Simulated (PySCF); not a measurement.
Isomers of C6H16N2Si, from PBE0-D3(BJ)/def2-SVP geometry optimisation, gas phase in PySCF 2.14.0. One conformer each, no zero-point energy, no frequencies.

Question: Which is lowest in electronic energy at this level?
A. `[CH3:1][N:2]([CH3:3])[SiH2:4][N:5]1[CH2:6][CH2:7][CH2:8][CH2:9]1` with C1–N2–Si4–N5 144°, N2–Si4–N5–C6 -61°, Si4–N5–C6–C7 -125°, N5–C6–C7–C8 -21°, C6–C7–C8–C9 -2°, C7–C8–C9–N5 25°: A = 3009, B = 715.9, C = 701.8 MHz, dipole 0.82 D
B. `[CH3:1][NH:2][SiH2:3][N:4]1[CH2:5][CH2:6][CH2:7][C@H:8]1[CH3:9]` with C1–N2–Si3–N4 -142°, N2–Si3–N4–C5 40°, Si3–N4–C5–C6 -143°, N4–C5–C6–C7 -39°, C5–C6–C7–C8 34°, C6–C7–C8–C9 -139°: A = 2492, B = 804.9, C = 657.9 MHz, dipole 1.40 D
C. `[CH2:1]=[CH:2][CH2:3][N:4]([CH3:5])[SiH2:6][N:7]([CH3:8])[CH3:9]` with C1–C2–C3–N4 122°, C2–C3–N4–C5 -67°, C3–N4–Si6–N7 -53°, N4–Si6–N7–C8 138°: A = 2004, B = 809.3, C = 672.2 MHz, dipole 0.66 D

Answer: B. That is `CN[SiH2]N1CCC[C@H]1C`, 8.1 kcal/mol below the next.

```
              SMILES                                                     mapped SMILES      E (Eh)  relative (kcal/mol)  relative (kJ/mol)  dipole (D)
CN[SiH2]N1CCC[C@H]1C   [CH3:1][NH:2][SiH2:3][N:4]1[CH2:5][CH2:6][CH2:7][C@H:8]1[CH3:9]  -636.44701                  0.0                0.0        1.40
  CN(C)[SiH2]N1CCCC1  [CH3:1][N:2]([CH3:3])[SiH2:4][N:5]1[CH2:6][CH2:7][CH2:8][CH2:9]1  -636.43413                  8.1               33.8        0.82
 C=CCN(C)[SiH2]N(C)C  [CH2:1]=[CH:2][CH2:3][N:4]([CH3:5])[SiH2:6][N:7]([CH3:8])[CH3:9]  -636.39926                 30.0              125.4        0.66
```

As drawn, the lowest has an N–H bond, which the highest lacks; the highest has a C=C bond outside aromatic rings, which the lowest lacks.

Cost: 3 timed runs behind this (PBE0-D3(BJ)/def2-SVP geometry optimisation; inputs of 25 atoms) took 4.9 to 6 min of wall time each, on one thread of Arm Neoverse V1. The hosts were shared with other jobs.
